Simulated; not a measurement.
Results of a calculation; reference values are marked as such.
All-electron atom: Am4+ in [Rn] 5f5. Level of theory: scalar-relativistic Kohn-Sham, LDA (Slater exchange, Perdew-Wang correlation), spin-polarised, spherical densities, point nucleus; open shells are filled with parallel spins first (spin-orbit coupling, left out, can overturn this in heavy ions) (a radial shooting solver on a logarithmic mesh with Libxc functionals).

Local quantities along the radius. ELF = 1/(1 + alpha^2) is the electron localisation function; alpha = (tau - tau_W)/tau_unif compares the Pauli kinetic energy density with that of the uniform gas (summed over spins). tau is taken from the large components.

r (bohr)	ELF	alpha
0.001091	1.000	0.02117
0.001467	0.999	0.02531
0.001956	0.999	0.03146
0.00263	0.998	0.04165
0.003508	0.997	0.05876
0.004717	0.992	0.09178
0.006291	0.976	0.1579
0.008458	0.912	0.3107
0.01128	0.706	0.6459
0.01505	0.412	1.195
0.02023	0.349	1.365
0.02698	0.555	0.8950
0.03628	0.738	0.5957
0.04838	0.665	0.7103
0.06505	0.381	1.276
0.08676	0.458	1.088
0.1166	0.700	0.6542
0.1556	0.507	0.9855
0.2092	0.349	1.367
0.279	0.688	0.6730
0.3751	0.590	0.8335
0.5003	0.309	1.494
0.6726	0.623	0.7786
0.8971	0.519	0.9623
1.206	0.434	1.142
1.609	0.608	0.8029
2.163	0.488	1.024
2.885	0.105	2.916
3.878	0.002	20.44
5.173	0.000	370.3

On this mesh the ELF has minima near r = 0.018, 0.075, 0.18, 0.50, 1.0 bohr, which separate the shells, and maxima near 0.036 (0.74), 0.12 (0.70), 0.32 (0.71), 0.78 (0.63), 1.6 (0.61).

Self-consistent cycle (total energy in hartree, residual of the potential): 1: -30337.91669, 3e+01; 2: -30366.96359, 1e+01; 3: -30373.14404, 1e+00; 4: -30372.58778, 1e+00; 5: -30372.70665, 2e-01; 6: -30372.71661, 5e-02; 7: -30372.71759, 4e-03; 8: -30372.71762, 2e-03; 9: -30372.71763, 1e-04; 10: -30372.71763, 5e-05; 11: -30372.71763, 7e-06; 12: -30372.71763, 2e-06; 13: -30372.71763, 3e-08; 14: -30372.71763, 6e-09.

Timing: the run behind this took 0.4 s on one thread (processor not recorded).
